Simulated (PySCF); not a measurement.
PySCF input for C₂H₆N₂OSi, SMILES C[Si@@H](N)N=C=O, PBE/def2-TZVP. Geometry: B3LYP-D3(BJ)/def2-SVP. The structure was generated by enumeration; whether it is a known compound was not checked. The values are those of a single conformer.

```python
import numpy as np
from pyscf import gto, scf, dft, lo
from pyscf.data import radii
from pyscf.prop.polarizability import rks as pol

mol = gto.M(
    atom='''
    C    -1.86274831   -1.21863486    0.13626627
    Si   -0.79807152    0.15044803   -0.55635108
    N    -1.42615683    1.67819126   -0.06346655
    N     0.83149447   -0.14985505   -0.00445503
    C     1.95755889   -0.30448736    0.37313933
    O     3.06085596   -0.45941569    0.74595877
    H    -1.88162741   -1.17537639    1.23777775
    H    -1.46659368   -2.20503074   -0.15153225
    H    -2.89757301   -1.13413651   -0.23056550
    H    -0.73079841    0.15489532   -2.03991093
    H    -1.07330159    2.53215695   -0.48558881
    H    -1.67017912    1.83692419    0.91008193
    ''',
    basis='def2-TZVP',
    charge=0,
    spin=0,
    max_memory=1600,
    verbose=4,
)
mf = dft.RKS(mol, xc='pbe').density_fit(auxbasis='def2-universal-jkfit')
mf.grids.level = 3
mf.conv_tol = 1e-10
mf.max_cycle = 100
mf.kernel()
mf.analyze()

# [left out here: the lines that compute and print the populations, bond orders and multipoles]
```

Output:

```
PySCF version 2.14.0

[INPUT] verbose = 4
[INPUT] num. atoms = 12
[INPUT] num. electrons = 54
[INPUT] charge = 0
[INPUT] spin (= nelec alpha-beta = 2S) = 0
[INPUT] symmetry False subgroup None
[INPUT] Mole.unit = angstrom
[INPUT] Symbol           X                Y                Z      unit          X                Y                Z       unit  Magmom
[INPUT]  1 C     -1.862748310000  -1.218634860000   0.136266270000 AA   -3.520084144896  -2.302886131248   0.257505930316 Bohr   0.0
[INPUT]  2 Si    -0.798071520000   0.150448030000  -0.556351080000 AA   -1.508136600615   0.284305572680  -1.051351170306 Bohr   0.0
[INPUT]  3 N     -1.426156830000   1.678191260000  -0.063466550000 AA   -2.695045819378   3.171321866039  -0.119934397571 Bohr   0.0
[INPUT]  4 N      0.831494470000  -0.149855050000  -0.004455030000 AA    1.571296822390  -0.283185002883  -0.008418786577 Bohr   0.0
[INPUT]  5 C      1.957558890000  -0.304487360000   0.373139330000 AA    3.699250174808  -0.575397718792   0.705131140004 Bohr   0.0
[INPUT]  6 O      3.060855960000  -0.459415690000   0.745958770000 AA    5.784179471143  -0.868169831428   1.409657775517 Bohr   0.0
[INPUT]  7 H     -1.881627410000  -1.175376390000   1.237777750000 AA   -3.555760473375  -2.221139470380   2.339060950580 Bohr   0.0
[INPUT]  8 H     -1.466593680000  -2.205030740000  -0.151532250000 AA   -2.771460391218  -4.166904194847  -0.286354451539 Bohr   0.0
[INPUT]  9 H     -2.897573010000  -1.134136510000  -0.230565500000 AA   -5.475619414832  -2.143207391770  -0.435705648773 Bohr   0.0
[INPUT] 10 H     -0.730798410000   0.154895320000  -2.039910930000 AA   -1.381008847168   0.292709732777  -3.854872976207 Bohr   0.0
[INPUT] 11 H     -1.073301590000   2.532156950000  -0.485588810000 AA   -2.028246054160   4.785083139914  -0.917629860053 Bohr   0.0
[INPUT] 12 H     -1.670179120000   1.836924190000   0.910081930000 AA   -3.156181115767   3.471283630689   1.719805598616 Bohr   0.0

nuclear repulsion = 274.385791824086
number of shells = 92
number of NR pGTOs = 341
number of NR cGTOs = 228
basis = def2-TZVP
ecp = {}


[settings echo left out]
init E= -554.30824100718
  HOMO = -0.317626629424269  LUMO = -0.0534883727177733  gap/eV = 7.18757
cycle= 1 E= -553.594916077227  delta_E= 0.713  |g|= 1.02  |ddm|= 2.89
  HOMO = -0.124179383214231  LUMO = 0.0145279208120309  gap/eV = 3.77442
cycle= 2 E= -552.745184754377  delta_E= 0.85  |g|= 2.29  |ddm|= 2.28
  HOMO = -0.211181724964964  LUMO = -0.0029654220063932  gap/eV = 5.66585
cycle= 3 E= -553.693004581278  delta_E= -0.948  |g|= 0.698  |ddm|= 1.74
  HOMO = -0.238653143792041  LUMO = -0.0142033878329596  gap/eV = 6.10759
cycle= 4 E= -553.792884214259  delta_E= -0.0999  |g|= 0.178  |ddm|= 0.465
  HOMO = -0.234734950721517  LUMO = -0.0168223441232155  gap/eV = 5.92970
cycle= 5 E= -553.798204277851  delta_E= -0.00532  |g|= 0.0798  |ddm|= 0.129
  HOMO = -0.23366938239399  LUMO = -0.0155338468263362  gap/eV = 5.93577
cycle= 6 E= -553.799570062718  delta_E= -0.00137  |g|= 0.0196  |ddm|= 0.0539
  HOMO = -0.23456477926629  LUMO = -0.0151819489286756  gap/eV = 5.96971
cycle= 7 E= -553.799651912115  delta_E= -8.18e-05  |g|= 0.00736  |ddm|= 0.0168
  HOMO = -0.233966544342784  LUMO = -0.0150839005256191  gap/eV = 5.95610
cycle= 8 E= -553.799663385021  delta_E= -1.15e-05  |g|= 0.00189  |ddm|= 0.00624
  HOMO = -0.234151791960163  LUMO = -0.0151465418575072  gap/eV = 5.95944
cycle= 9 E= -553.799664154334  delta_E= -7.69e-07  |g|= 0.000588  |ddm|= 0.00183
  HOMO = -0.234119387201927  LUMO = -0.0151387952871804  gap/eV = 5.95877
cycle= 10 E= -553.799664232737  delta_E= -7.84e-08  |g|= 0.000176  |ddm|= 0.000509
  HOMO = -0.234129444384669  LUMO = -0.0151382086149042  gap/eV = 5.95906
cycle= 11 E= -553.799664239145  delta_E= -6.41e-09  |g|= 9.3e-05  |ddm|= 0.000182
  HOMO = -0.234127169309303  LUMO = -0.0151386733148189  gap/eV = 5.95898
cycle= 12 E= -553.799664240759  delta_E= -1.61e-09  |g|= 4.29e-06  |ddm|= 5.87e-05
  HOMO = -0.234126618935066  LUMO = -0.0151383194256906  gap/eV = 5.95898
cycle= 13 E= -553.799664240763  delta_E= -4.21e-12  |g|= 2.23e-06  |ddm|= 5.83e-06
  HOMO = -0.234127013855141  LUMO = -0.0151385452013881  gap/eV = 5.95898
Extra cycle  E= -553.799664240753  delta_E= 1.01e-11  |g|= 5.94e-06  |ddm|= 5.31e-06
converged SCF energy = -553.799664240753
**** SCF Summaries ****
Total Energy =                        -553.799664240752691
Nuclear Repulsion Energy =             274.385791824085800
One-electron Energy =                -1305.228530875238221
Two-electron Energy =                  477.043074810399673
Two-electron Coulomb Energy =          533.069471091110131
DFT Exchange-Correlation Energy =      -56.026396280710472
HOMO-LUMO gap [eV] =                     5.958979754465952
**** MO energy ****
MO #1   energy= -65.4275532793213  occ= 2
MO #2   energy= -18.7815915571058  occ= 2
MO #3   energy= -13.9884066841499  occ= 2
MO #4   energy= -13.973941972009   occ= 2
MO #5   energy= -9.99537004152721  occ= 2
[...]
pop of  1 Si 4dz^2        0.00330
pop of  1 Si 4dxz         0.00089
pop of  1 Si 4dx2-y2      0.00258
pop of  1 Si 4f-3         0.00075
pop of  1 Si 4f-2         0.00015
pop of  1 Si 4f-1         0.00014
pop of  1 Si 4f+0         0.00085
pop of  1 Si 4f+1         0.00030
pop of  1 Si 4f+2         0.00016
pop of  1 Si 4f+3         0.00080
pop of  2 N 1s            1.99989
pop of  2 N 2s            1.33907
pop of  2 N 3s            0.00219
pop of  2 N 4s            0.00212
pop of  2 N 5s            0.00015
pop of  2 N 2px           1.68596
pop of  2 N 2py           1.31829
pop of  2 N 2pz           1.32935
pop of  2 N 3px           0.02089
pop of  2 N 3py           0.00151
pop of  2 N 3pz           0.00482
pop of  2 N 4px           0.00103
pop of  2 N 4py           0.00082
pop of  2 N 4pz           0.00061
pop of  2 N 3dxy          0.00159
pop of  2 N 3dyz          0.00024
pop of  2 N 3dz^2         0.00160
pop of  2 N 3dxz          0.00129
pop of  2 N 3dx2-y2       0.00180
pop of  2 N 4dxy          0.00015
pop of  2 N 4dyz          0.00018
pop of  2 N 4dz^2         0.00007
pop of  2 N 4dxz          0.00019
pop of  2 N 4dx2-y2       0.00032
pop of  2 N 4f-3          0.00023
pop of  2 N 4f-2          0.00017
pop of  2 N 4f-1          0.00008
pop of  2 N 4f+0          0.00055
pop of  2 N 4f+1          0.00027
pop of  2 N 4f+2          0.00030
pop of  2 N 4f+3          0.00050
pop of  3 N 1s            1.99989
pop of  3 N 2s            1.28558
pop of  3 N 3s            0.00667
pop of  3 N 4s            0.00188
pop of  3 N 5s            0.00027
pop of  3 N 2px           1.29681
pop of  3 N 2py           1.43667
pop of  3 N 2pz           1.42615
pop of  3 N 3px           0.00345
pop of  3 N 3py           0.00599
pop of  3 N 3pz           0.00619
pop of  3 N 4px           0.00221
pop of  3 N 4py           0.00039
pop of  3 N 4pz           0.00039
pop of  3 N 3dxy          0.00083
pop of  3 N 3dyz          0.00007
pop of  3 N 3dz^2         0.00091
pop of  3 N 3dxz          0.00171
pop of  3 N 3dx2-y2       0.00327
pop of  3 N 4dxy          0.00030
pop of  3 N 4dyz          0.00007
pop of  3 N 4dz^2         0.00014
pop of  3 N 4dxz          0.00035
pop of  3 N 4dx2-y2       0.00037
pop of  3 N 4f-3          0.00070
pop of  3 N 4f-2          0.00025
pop of  3 N 4f-1          0.00003
pop of  3 N 4f+0          0.00039
pop of  3 N 4f+1          0.00062
pop of  3 N 4f+2          0.00077
pop of  3 N 4f+3          0.00094
pop of  4 C 1s            1.99985
pop of  4 C 2s            0.79909
pop of  4 C 3s            0.01374
pop of  4 C 4s            0.00129
pop of  4 C 5s            0.00034
pop of  4 C 2px           0.91451
pop of  4 C 2py           0.88880
pop of  4 C 2pz           0.89167
pop of  4 C 3px           0.01882
pop of  4 C 3py           0.00443
pop of  4 C 3pz           0.00591
pop of  4 C 4px           0.00123
pop of  4 C 4py           0.00026
pop of  4 C 4pz           0.00035
pop of  4 C 3dxy          0.00506
pop of  4 C 3dyz          0.00070
pop of  4 C 3dz^2         0.00181
pop of  4 C 3dxz          0.00432
pop of  4 C 3dx2-y2       0.00207
pop of  4 C 4dxy          0.00023
pop of  4 C 4dyz          0.00003
pop of  4 C 4dz^2         0.00011
pop of  4 C 4dxz          0.00022
pop of  4 C 4dx2-y2       0.00017
pop of  4 C 4f-3          0.00128
pop of  4 C 4f-2          0.00043
pop of  4 C 4f-1          0.00004
pop of  4 C 4f+0          0.00091
pop of  4 C 4f+1          0.00118
pop of  4 C 4f+2          0.00180
pop of  4 C 4f+3          0.00218
pop of  5 O 1s            1.99993
pop of  5 O 2s            1.66466
pop of  5 O 3s            0.01044
pop of  5 O 4s            0.00057
pop of  5 O 5s            0.00007
pop of  5 O 2px           1.48962
pop of  5 O 2py           1.57941
pop of  5 O 2pz           1.57134
pop of  5 O 3px           0.00273
pop of  5 O 3py           0.00374
pop of  5 O 3pz           0.00368
pop of  5 O 4px           0.00046
pop of  5 O 4py           0.00017
pop of  5 O 4pz           0.00019
pop of  5 O 3dxy          0.00335
pop of  5 O 3dyz          0.00043
pop of  5 O 3dz^2         0.00217
pop of  5 O 3dxz          0.00487
pop of  5 O 3dx2-y2       0.00625
pop of  5 O 4dxy          0.00015
pop of  5 O 4dyz          0.00002
pop of  5 O 4dz^2         0.00013
pop of  5 O 4dxz          0.00029
pop of  5 O 4dx2-y2       0.00044
pop of  5 O 4f-3          0.00022
pop of  5 O 4f-2          0.00007
pop of  5 O 4f-1          0.00001
pop of  5 O 4f+0          0.00016
pop of  5 O 4f+1          0.00020
pop of  5 O 4f+2          0.00032
pop of  5 O 4f+3          0.00039
pop of  6 H 1s            0.85946
pop of  6 H 2s            0.00381
pop of  6 H 3s            0.00235
pop of  6 H 2px           0.00007
pop of  6 H 2py           0.00010
pop of  6 H 2pz           0.00052
pop of  7 H 1s            0.85303
pop of  7 H 2s            0.00370
pop of  7 H 3s            0.00239
pop of  7 H 2px           0.00012
pop of  7 H 2py           0.00048
pop of  7 H 2pz           0.00008
pop of  8 H 1s            0.85381
pop of  8 H 2s            0.00362
pop of  8 H 3s            0.00239
pop of  8 H 2px           0.00050
pop of  8 H 2py           0.00009
pop of  8 H 2pz           0.00010
pop of  9 H 1s            1.10320
pop of  9 H 2s            0.00346
pop of  9 H 3s            0.00096
pop of  9 H 2px           0.00024
pop of  9 H 2py           0.00013
pop of  9 H 2pz           0.00387
pop of  10 H 1s           0.74781
pop of  10 H 2s           0.00513
pop of  10 H 3s           0.00399
pop of  10 H 2px          0.00146
pop of  10 H 2py          0.00046
pop of  10 H 2pz          0.00043
pop of  11 H 1s           0.75214
pop of  11 H 2s           0.00500
pop of  11 H 3s           0.00396
pop of  11 H 2px          0.00152
pop of  11 H 2py          0.00016
pop of  11 H 2pz          0.00071
 [note: PySCF takes these on meta-Lowdin orbitals]
 ** Mulliken atomic charges  **
charge of    0C =     -0.61586
charge of    1Si =      0.94696
charge of    2N =     -0.71624
charge of    3N =     -0.48428
charge of    4C =      0.43716
charge of    5O =     -0.34648
charge of    6H =      0.13369
charge of    7H =      0.14020
charge of    8H =      0.13950
charge of    9H =     -0.11187
charge of   10H =      0.24072
charge of   11H =      0.23650
Dipole moment(X, Y, Z, Debye): -2.48741,  0.97723,  0.16690
Mulliken charges [-0.4573  0.3326 -0.5626 -0.1213  0.1713 -0.2014  0.1314  0.1392  0.139
 -0.0326  0.2327  0.2289] spin [0. 0. 0. 0. 0. 0. 0. 0. 0. 0. 0. 0.]
lowdin charges [-0.4378  0.0839 -0.237   0.0893 -0.3848  0.1832  0.1347  0.1366  0.1354
 -0.0227  0.1598  0.1591] spin [0. 0. 0. 0. 0. 0. 0. 0. 0. 0. 0. 0.]
meta_lowdin charges [-0.6159  0.947  -0.7162 -0.4843  0.4372 -0.3465  0.1337  0.1402  0.1395
 -0.1119  0.2407  0.2365] spin [0. 0. 0. 0. 0. 0. 0. 0. 0. 0. 0. 0.]
IAO charges [-0.7503  1.1323 -0.8405 -0.5604  0.4772 -0.3594  0.162   0.1688  0.1679
 -0.1404  0.2737  0.2692] spin [0. 0. 0. 0. 0. 0. 0. 0. 0. 0. 0. 0.]
bond order C1-Si2: Mayer 1.028, Wiberg (Lowdin) 1.206
bond order Si2-N3: Mayer 1.259, Wiberg (Lowdin) 1.542
bond order Si2-N4: Mayer 1.013, Wiberg (Lowdin) 1.236
bond order Si2-C5: Mayer 0.041, Wiberg (Lowdin) 0.268
bond order N4-C5: Mayer 2.065, Wiberg (Lowdin) 2.514
bond order N4-O6: Mayer 0.222, Wiberg (Lowdin) 0.314
bond order C5-O6: Mayer 2.107, Wiberg (Lowdin) 2.821
bond order C1-H7: Mayer 0.941, Wiberg (Lowdin) 0.896
bond order C1-H8: Mayer 0.943, Wiberg (Lowdin) 0.896
bond order C1-H9: Mayer 0.942, Wiberg (Lowdin) 0.898
bond order Si2-H10: Mayer 0.934, Wiberg (Lowdin) 0.884
bond order N3-H11: Mayer 0.918, Wiberg (Lowdin) 0.951
bond order N3-H12: Mayer 0.915, Wiberg (Lowdin) 0.951
dipole / D [-2.4874  0.9772  0.1669] traceless quadrupole (Buckingham) / D A [[-11.0696   2.2126  -5.9381]
 [  2.2126   8.5961   1.6746]
 [ -5.9381   1.6746   2.4735]]
ESP charges [-0.7604  1.0296 -1.0934 -0.6654  0.6457 -0.39    0.2096  0.1859  0.1855
 -0.1551  0.3979  0.4101]
Isotropic polarizability 67.4683807114
Polarizability anisotropy 30.2375955489
```

The calculation finished and met its thresholds.
